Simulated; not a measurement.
Task: These are the eigenvalues of the occupied orbitals of an atom or ion with whole-number occupations (eV). Calculated with a radial shooting solver on a logarithmic mesh with Libxc functionals: scalar-relativistic Kohn-Sham, r2SCAN, spin-unpolarised, spherical densities, finite nucleus; meta-GGA in the generalised Kohn-Sham scheme; Fermi nuclear charge, rms radius of each element as measured or else 0.836 A^(1/3) + 0.57 fm.

orbital  eigenvalue
1s        -98668.93
2s        -18000.72
2p        -15265.89
3s        -4427.834
3p        -3651.415
3d        -2904.692
4s        -1063.377
4p        -808.1500
4d        -525.9474
4f        -218.9354
5s        -205.0604
5p        -130.6782
5d         -47.3502
6s         -22.5220
6p          -8.0465

Which element is it, and in what charge state? The configuration may be excited.

Result: Z = 86, radon, charge 0: Rn in [Rn]. The list shows which subshells hold electrons but not how many an open one holds; the 1s level, -3626 hartree, gives Z - s = 85.2 by -(Z - s)^2/2, which with screening and relativity narrows Z to a few neighbours, and the depths of the outer levels then fix element, charge and occupations together.

Cost: the calculation behind this took 5.4 s on one thread (processor not recorded).
